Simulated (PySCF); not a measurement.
C4H10S, charge +1, doublet, geometry from GFN2-xTB (a state made from the parent by changing its charge; the spin is typed, not shown lowest).

The PySCF input:
```python
from pyscf import gto, scf

mol = gto.Mole()
mol.atom = '''
    C     2.591708   -0.142716   -0.240998
    C     1.218142    0.467823   -0.395467
    S     0.004812   -0.255185    0.721540
    C    -1.528571    0.534994    0.186245
    C    -2.295044   -0.400481   -0.746527
    H     2.981146   -0.000991    0.764984
    H     3.278738    0.332932   -0.937016
    H     2.579534   -1.210035   -0.450788
    H     1.242152    1.544448   -0.194097
    H     0.836575    0.338116   -1.413952
    H    -1.305609    1.486553   -0.293163
    H    -2.113199    0.702777    1.092418
    H    -2.491968   -1.360363   -0.275445
    H    -1.749737   -0.567263   -1.672313
    H    -3.252035    0.059063   -0.984787
'''
mol.basis = 'sto-3g'
mol.charge = 1
mol.spin = 1
mol.verbose = 4
mol.build()

mf = scf.UHF(mol)
mf.kernel()
```

### Question
Give the HOMO energy at the level HF/STO-3G run with PySCF.

### Answer
-16.94 eV

### Question
Predict the Mulliken (on the basis functions themselves) charges in atom order from HF/STO-3G.

### Answer
C1 -0.18, C2 -0.18, S3 0.62, C4 -0.18, C5 -0.18, H6 0.09, H7 0.11, H8 0.09, H9 0.13, H10 0.12, H11 0.12, H12 0.13, H13 0.10, H14 0.09, H15 0.12

### Question
What is the computed total energy (HF/STO-3G)?

### Answer
-548.4524 Eh

### Question
Predict the nuclear repulsion energy from HF/STO-3G.

### Answer
236.1086 Eh

These values belong to the state on which the SCF converged, which isn't shown to be the lowest.
